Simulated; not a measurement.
Results of a calculation; reference values are marked as such.
Excited configurations of Po II: one electron is placed in a higher orbital outside [Hg] 6p2. The ground configuration is [Hg] 6p3. Code: a radial shooting solver on a logarithmic mesh with Libxc functionals. Model: scalar-relativistic Kohn-Sham, BLYP, spin-polarised, spherical densities, point nucleus; open shells are filled with parallel spins first (spin-orbit coupling, left out, can overturn this in heavy ions). Excitation = E - E(ground); binding = E(ion) - E, where the ion is the core of charge +2; n* = 2/sqrt(2 binding) in atomic units, and the quantum defect is n - n*.

outer orbital	excitation (eV)	binding (eV)	eigenvalue (eV)	<r> (bohr)
5f	13.681	3.805	-2.425	7.189
6d	10.187	7.299	-4.937	4.423
6f	14.717	2.769	-1.971	12.06
7s	8.699	8.787	-6.771	4.896
7p	11.186	6.300	-4.818	6.289
7d	13.492	3.995	-3.040	9.310
7f	15.485	2.001	-1.521	18.54

The Delta-SCF ionisation energy is 17.486 eV (NIST Atomic Spectra Database: 19 eV, semi-empirical). Self-interaction in the functional shifts the binding energies and quantum defects, so they are the method's values and not measured ones. Open shells are spherical and high-spin; term and fine-structure splittings are not resolved. Spin-orbit splitting is averaged out at the scalar-relativistic level.

Cost: 9 timed runs behind this took 0.34 to 2.7 s of wall time each (median 0.37 s), on one thread (processor not recorded).
